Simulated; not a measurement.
Cost and result up the ladder for BeMe(SeMe) (C2H6BeSe) (10 atoms). Total charge 0; singlet. Geometry: r2SCAN-D4/def2-SVP.

```csv
atom,x (Å),y (Å),z (Å)
Be1,0.043,0.952,0.002
C2,1.572,1.502,-0.406
H3,1.835,1.301,-1.460
H4,2.368,1.048,0.213
H5,1.663,2.596,-0.267
Se6,-1.820,0.290,0.506
C7,-1.447,-1.652,0.366
H8,-1.224,-1.931,-0.671
H9,-2.366,-2.159,0.687
H10,-0.624,-1.946,1.030
```

The program on 4 threads of AMD EPYC 7R43 on a shared host. Times are rough, and most runs start from the orbitals of an earlier one. ωB97M-V/def2-TZVP serves as the yardstick here, not as an exact answer. Differences are given only for rows in sets of like size (and for xTB, whose basis is part of the method), since another set adds its own error. Binding counts from free atoms at the same level (Be singlet, C triplet, H doublet, Se triplet; other spins of the atoms weren't run), without zero-point energy or a counterpoise term.

The 6-31G sets use Cartesian d functions. LC-ωPBE has ω = 0.4 bohr⁻¹. B3LYP takes the VWN-RPA correlation. Correlated methods freeze 11 core orbitals; core or outer-core shells of Se are correlated, in sets that lack core-valence functions.

Correlated methods converge slowly with the basis.

| level | functions | wall time | binding energy per atom (eV) | difference from ωB97M-V/def2-TZVP (eV) |
| --- | --- | --- | --- | --- |
| HF/STO-3G | 39 | 0.25 s | 3.50 | – |
| HF/6-31G | 68 | 0.65 s | 2.63 | – |
| PBE-D4/def2-SVP | 99 | 1.1 s | 3.66 | – |
| B3LYP-D4/6-31G | 68 | 1.3 s | 3.56 | – |
| PBE0-D4/def2-SVP | 99 | 1.7 s | 3.63 | – |
| BLYP-D4/def2-TZVP | 165 | 2.1 s | 3.58 | 0.00 |
| MP2/def2-TZVP | 165 | 2.2 s | 3.48 | -0.10 |
| HF/def2-TZVP | 165 | 2.3 s | 2.71 | -0.87 |
| LC-ωPBE/def2-TZVP | 165 | 2.7 s | 3.57 | -0.01 |
| BHLYP-D4/def2-TZVP | 165 | 3 s | 3.52 | -0.06 |
| r2SCAN-D4/def2-TZVP | 165 | 3.5 s | 3.61 | 0.03 |
| r2SCAN0-D4/def2-TZVP | 165 | 4.2 s | 3.58 | 0.00 |
| PBE0-D4/def2-TZVP (with forces) | 165 | 4.4 s | 3.61 | 0.03 |
| ωB97M-V/def2-TZVP | 165 | 8 s | 3.58 | 0.00 |
